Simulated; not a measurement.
A nudged elastic band was laid between two geometries of C₃H₁₂AlNSi (18 atoms, charge 0, multiplicity 1).

The calculation used UKS PBE0-D4/STO-3G.

* movable images: 5
* climbing image: yes
* spring: 5.0 eV/Å²
* optimiser: quadratic models (default)
* start path: through a guess of the saddle point
* force threshold: 0.05 eV/Å
* iteration limit: 27
* end points: relaxed

First end point:

```xyz
18
Properties=species:S:1:pos:R:3
C 0.590 0.863 1.856
C 0.825 0.107 0.522
Si 1.046 -1.727 0.839
Al -0.549 0.436 -0.769
C -0.453 -0.169 -2.573
N -1.957 1.290 -0.263
H -0.337 0.534 2.348
H 1.408 0.704 2.575
H 0.506 1.948 1.701
H 1.777 0.465 0.105
H 1.383 -2.419 -0.383
H -0.179 -2.301 1.345
H 2.087 -1.987 1.807
H 0.554 -0.066 -2.991
H -1.132 0.378 -3.234
H -0.715 -1.229 -2.657
H -2.129 1.661 0.684
H -2.764 1.524 -0.862
```

Last end point:

```xyz
18
Properties=species:S:1:pos:R:3
C 0.595 0.863 1.854
C 0.825 0.102 0.522
Si 1.033 -1.733 0.844
Al -0.547 0.437 -0.769
C -0.448 -0.163 -2.575
N -1.954 1.292 -0.264
H -0.334 0.543 2.347
H 1.412 0.700 2.573
H 0.520 1.949 1.696
H 1.780 0.452 0.104
H 1.362 -2.431 -0.376
H -0.196 -2.296 1.354
H 2.074 -1.997 1.811
H 0.533 0.031 -3.021
H -1.193 0.316 -3.218
H -0.613 -1.244 -2.651
H -2.760 1.529 -0.863
H -2.127 1.661 0.684
```

Q: What changes between the two ends?

A: No bond is made or broken.

Q: Give the energies along the band, and the barrier.

A: The forces met the threshold. The highest image is number 3 of 0 to 6, 57.0 kJ/mol above the ends, which have the same energy within 2 meV. A vibrational analysis at the climbing image gives one clearly imaginary mode, 353i cm⁻¹: a first-order saddle point. Limits of this set-up: minimal basis.

```json
{"image": "0", "path coordinate (Å)": "0.00", "energy (kJ/mol)": "0.0"}
{"image": "1", "path coordinate (Å)": "0.75", "energy (kJ/mol)": "8.6"}
{"image": "2", "path coordinate (Å)": "1.51", "energy (kJ/mol)": "41.2"}
{"image": "3", "path coordinate (Å)": "2.26", "energy (kJ/mol)": "57.0"}
{"image": "4", "path coordinate (Å)": "3.06", "energy (kJ/mol)": "38.9"}
{"image": "5", "path coordinate (Å)": "3.85", "energy (kJ/mol)": "5.3"}
{"image": "6", "path coordinate (Å)": "4.65", "energy (kJ/mol)": "0.0"}
```

Q: What is the geometry of the highest image?

A: 
```xyz
18
Properties=species:S:1:pos:R:3
C 0.673 0.845 1.912
C 0.834 0.091 0.566
Si 0.952 -1.760 0.853
Al -0.552 0.497 -0.681
C -0.394 -0.098 -2.489
N -2.018 1.390 -0.104
H -0.280 0.598 2.399
H 1.478 0.603 2.623
H 0.685 1.935 1.768
H 1.794 0.390 0.124
H 1.290 -2.441 -0.375
H -0.315 -2.284 1.307
H 1.950 -2.087 1.845
H 0.645 -0.279 -2.781
H -0.815 0.610 -3.209
H -0.928 -1.044 -2.638
H -2.166 2.225 -0.728
H -2.870 0.819 -0.340
```

Q: What are the harmonic wavenumbers there?

A: 353i, 11, 17, 103, 113, 151, 204, 211, 257, 288, 359, 567, 611, 715, 743, 775, 790, 839, 879, 944, 953, 1077, 1089, 1135, 1141, 1156, 1193, 1283, 1455, 1508, 1613, 1713, 1725, 1731, 1732, 1887, 2670, 2721, 2725, 3336, 3337, 3380, 3496, 3502, 3512, 3518, 3547, 3716 cm⁻¹.

Run time: 24 min on 1 thread of Arm Neoverse N1 (shared host), peak memory 0.23 GiB.
